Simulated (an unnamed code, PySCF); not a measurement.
Barrier from R1 to the saddle point P1, each structure at its B3LYP-D3(BJ)/def2-TZVP stationary point, reached from a drawn start; harmonic modes at that level show the others as minima.
R1, H2OTi (SMILES O.[Ti]) (charge 0, multiplicity 3):
```csv
atom,x (Å),y (Å),z (Å)
Ti,0.0537,0.0000,-1.8341
O,-0.2469,0.0000,0.3050
H,0.0966,0.7878,0.7646
H,0.0966,-0.7878,0.7646
```
P1, H2OTi, a first-order saddle point (one imaginary mode, 230i cm⁻¹) (charge 0, multiplicity 5, Z-matrix in Å and degrees):
```
O
H 1 0.9654
H 1 0.9654 2 107.88
Ti 1 2.3358 2 126.06 3 180.00
```

```csv
level,barrier height (kcal/mol),cost
HF/def2-SVPD,10.87,-
HF/def2-TZVPPD,10.70,-
HF/def2-QZVPPD,10.78,-
SVWN5/def2-TZVPPD,6.46,×0.7
PBE/def2-TZVPPD,3.81,×1
PBE-D3(BJ)/def2-TZVPPD,3.56,×1
BLYP/def2-TZVPPD,9.44,×1
BLYP-D3(BJ)/def2-TZVPPD,8.86,×1
BLYP-D4/def2-TZVPPD,9.54,×1
revPBE/def2-TZVPPD,2.54,×2
revPBE-D3(BJ)/def2-TZVPPD,1.99,×2
r2SCAN/def2-TZVPPD,-1.06,×3
r2SCAN-D3(BJ)/def2-TZVPPD,-1.14,×3
B97M-V/def2-TZVPPD,2.91,×4
B3LYP/def2-TZVPPD,10.48,×2
B3LYP-D3(BJ)/def2-TZVPPD,10.01,×2
B3LYP-D4/def2-TZVPPD,10.54,×2
PBE0/def2-TZVPPD,5.19,×0.4
PBE0-D4/def2-TZVPPD,5.20,×0.4
BHLYP/def2-TZVPPD,15.51,×0.5
BHLYP-D3(BJ)/def2-TZVPPD,15.13,×0.5
BHLYP-D4/def2-TZVPPD,15.55,×0.5
M06-2X/def2-TZVPPD,15.95,-
CAM-B3LYP/def2-TZVPPD,11.82,×0.4
CAM-B3LYP-D4/def2-TZVPPD,11.83,×0.4
wB97X-V/def2-TZVPPD,12.54,×2
B2PLYP/def2-TZVPPD,15.89,×2
B2PLYP-D3(BJ)/def2-TZVPPD,15.65,×2
B2PLYP-D4/def2-TZVPPD,15.90,×2
MP2/def2-SVPD,22.09,-
MP2/def2-TZVPPD,23.02,-
SCS-MP2/def2-SVPD,24.40,-
SCS-MP2/def2-TZVPPD,26.56,-
SCS-MP2/def2-QZVPPD,27.28,-
CCSD/def2-SVPD,30.96,-
CCSD/def2-TZVPPD,31.60,-
CCSD/def2-QZVPPD,31.83,-
CCSD(T)/def2-SVPD,32.26,×1
CCSD(T)/def2-TZVPPD,33.25,×7
"CCSD(T)/CBS(def2-TZVPPD, def2-QZVPPD)",33.73,×30*
```

P less R. No zero-point or thermal terms; open shells are unrestricted; no spin–orbit coupling. One arrangement of each flexible species, with no search for the lowest. No counterpoise correction. No path was followed down from the saddle.

Cores are frozen in the correlated methods. CBS: X⁻³ extrapolation of the correlation energy, Hartree–Fock from the larger set.

Doubts at one or more of the structures used: a spin-contaminated determinant (HF/def2-SVPD, HF/def2-TZVPPD, HF/def2-QZVPPD, r2SCAN/def2-TZVPPD, r2SCAN-D3(BJ)/def2-TZVPPD, MP2/def2-SVPD, MP2/def2-TZVPPD, SCS-MP2/def2-SVPD, SCS-MP2/def2-TZVPPD, SCS-MP2/def2-QZVPPD, CCSD/def2-SVPD, CCSD/def2-TZVPPD, CCSD/def2-QZVPPD, CCSD(T)/def2-SVPD, CCSD(T)/def2-TZVPPD, CCSD(T)/CBS(def2-TZVPPD, def2-QZVPPD)); T1 above 0.05 (CCSD/def2-SVPD, CCSD/def2-TZVPPD, CCSD/def2-QZVPPD, CCSD(T)/def2-SVPD, CCSD(T)/def2-TZVPPD, CCSD(T)/CBS(def2-TZVPPD, def2-QZVPPD)).

Run with the unnamed code (Gaussian orbitals); PySCF for M06-2X and the D3/D4 terms. No computed number here is a measurement.

Costs are rough ratios of core time to PBE/def2-TZVPPD (about 2.0 min over the structures, on one shared machine); a dash marks a level with no comparable run of its own. A star marks coupled-cluster runs past 200 virtual orbitals, where the program's memory plan changes under this machine's limit, so their costs aren't comparable with smaller runs.

The unnamed code is a first-principles code.
